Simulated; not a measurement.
The iodine ion I+, configuration [Kr] 4d10 5s2 5p3.5 4f0.5 (fractional occupations, a model configuration). Calculated with a radial shooting solver on a logarithmic mesh with Libxc functionals: Dirac Kohn-Sham, LDA (Slater exchange, Perdew-Wang correlation), spin-unpolarised, spherical densities, finite nucleus; open shells fill j = l - 1/2 first; Fermi nuclear charge, rms radius 4.75 fm.

Spin-orbit splittings of the eigenvalues, e(l+1/2) - e(l-1/2), with zeta = 2 splitting/(2l+1) and mean radii in bohr:

| shell | occ. | splitting (eV) | zeta (eV) | <r> j=l-1/2 | <r> j=l+1/2 |
|---|---|---|---|---|---|
| 2p | 6 | 298.3 | 198.9 | 0.09851 | 0.1042 |
| 3p | 6 | 56.12 | 37.41 | 0.3043 | 0.3159 |
| 3d | 10 | 11.81 | 4.726 | 0.2867 | 0.2903 |
| 4p | 6 | 11.04 | 7.362 | 0.7725 | 0.8012 |
| 4d | 10 | 1.729 | 0.6915 | 0.9140 | 0.9255 |
| 4f | 0.5 | 0.0003481 | 0.00009946 | 9.641 | 9.646 |
| 5p | 3.5 | 1.242 | 0.8280 | 2.204 | 2.294 |
| 5d | 0 | 0.08176 | 0.03270 | 3.781 | 3.830 |
| 5f | 0 | 0.0005495 | 0.0001570 | 15.83 | 15.85 |
| 6p | 0 | 0.1557 | 0.1038 | 6.211 | 6.431 |

Run time: the calculation behind this took 0.22 s of wall time on one thread (processor not recorded).
